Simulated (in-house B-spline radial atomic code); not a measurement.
Ionising the astatine ion At⁷⁴⁺ with different functionals

Computed with a B-spline radial code for spherical atoms: scalar-relativistic (spin-free X2C) Hamiltonian, Fermi nucleus of rms radius 5.53912 fm, spin-polarised at highest spin, spherical fractional occupations for the functionals. The ionisation energy is the difference of two self-consistent energies, [Ne] 3s1 → [He] 2s2 2p6, without Breit or QED terms; ε is the level of the shell that loses the electron (its least bound occupied spin orbital). There is no spin-orbit coupling in this Hamiltonian.

```json
{"method": "HF fractional", "rung": "Hartree-Fock", "ΔSCF (eV)": "10008.5", "-ε(3s) (eV)": "10008.7"}
{"method": "LDA PW92", "rung": "LDA", "ΔSCF (eV)": "10012.4", "-ε(3s) (eV)": "9947.3"}
{"method": "LDA VWN5", "rung": "LDA", "ΔSCF (eV)": "10012.4", "-ε(3s) (eV)": "9947.3"}
{"method": "LDA exchange-only", "rung": "LDA", "ΔSCF (eV)": "10010.1", "-ε(3s) (eV)": "9945.1"}
{"method": "BP86", "rung": "GGA", "ΔSCF (eV)": "10018.4", "-ε(3s) (eV)": "9952.5"}
{"method": "SCAN", "rung": "meta-GGA", "ΔSCF (eV)": "10008.4", "-ε(3s) (eV)": "9953.1"}
{"method": "M06-2X", "rung": "global hybrid", "ΔSCF (eV)": "10013.1", "-ε(3s) (eV)": "9977.5"}
```

Question: Among the functionals, which spreads more, the ΔSCF values or the orbital energies?

Answer: The orbital energies: ΔSCF values span about 10.0 eV and the orbital energies 32.3 eV.

Question: How do they compare with the NIST value?

Answer: NIST lists 9990 eV ± 90 (tabulated theory, ground level to ground level). Errors run from +18.4 to +28.4 eV; all lie within about twice that uncertainty, so the table can't rank the methods.

Timing: 7 timed runs behind this took 0.06 to 0.33 s of wall time each (median 0.07 s), on one thread (processor not recorded).
